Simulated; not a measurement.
**CO ··· BF₃**

The pair of CO (SMILES [C-]#[O+], atoms 1–2) and BF₃ (SMILES FB(F)F, atoms 3–6), both closed shells, in one local arrangement (a lower one may exist), relaxed at PBE0-D4/def2-TZVP:

| atom | x (Å) | y (Å) | z (Å) |
| --- | --- | --- | --- |
| C1 | -0.0581 | 0.1576 | -2.8441 |
| O2 | -0.0338 | 0.0950 | -1.7220 |
| F3 | -1.1259 | -0.6958 | 1.1311 |
| B4 | 0.0228 | -0.0627 | 1.1344 |
| F5 | 1.1449 | -0.7401 | 1.0850 |
| F6 | 0.0500 | 1.2461 | 1.2156 |

Basis: def2-TZVPPD, with def2-QZVPPD for the basis limit; cores frozen in the correlated methods. B3LYP uses VWN-RPA correlation. Extrapolation: Hartree–Fock as exp(−7.88 √X), correlation as X^−2.97. Interaction energies count from these two fragments, frozen as in the pair, with the counterpoise correction; negative means bound.

(1) What is the interaction energy by CCSD(T) at an estimated basis limit (MP2 extrapolated from triple and quadruple zeta, plus CCSD(T) − MP2 in triple zeta)? (An estimate is asked for; the value comes from the calculation.)

(2) Which atoms make the shortest contact between the fragments?

The T1 diagnostic stays at or below 0.020.

Answers

(1) Computed: -1.44 kcal/mol. Hartree–Fock alone gives -0.83 kcal/mol at the basis limit. It counts from the two fragments frozen as in the pair.

The same quantity by other methods in triple zeta, and each one's difference from that estimate:
```tsv
method	E_int (kcal/mol)	difference
PBE-D4	-1.35	0.09
revPBE-D4	-1.29	0.15
BLYP-D4	-1.30	0.14
r2SCAN-D4	-1.54	-0.10
B97M-V	-1.51	-0.07
PBE0-D4	-1.45	0.00
B3LYP-D4	-1.54	-0.09
HSE06-D4	-1.43	0.01
wB97X-V	-1.53	-0.09
wB97M-V	-1.49	-0.05
B2PLYP	-0.77	0.67
HF	-0.81	0.64
MP2	-1.00	0.44
CCSD	-1.18	0.26
CCSD(T)	-1.28	0.16
```
Differences are method less estimate.

(2) O2 and B4, 2.86 Å apart.

Basis-set superposition shift (counterpoise-corrected less uncorrected): CCSD(T) 0.55; MP2 0.53; HF 0.07; PBE0-D4 0.07; wB97M-V 0.06 kcal/mol.

For scale, one of the runs: CCSD(T)/def2-TZVPPD, 234 basis functions, launched by `dft run in.yaml --threads 4 --pin off --events-out ev --progress --plain --max-ram 9574MiB`. Hardware: 4 CPU threads of an Arm Neoverse V1, shared host. Wall time 2.6 min; peak host memory 4.8 GiB.
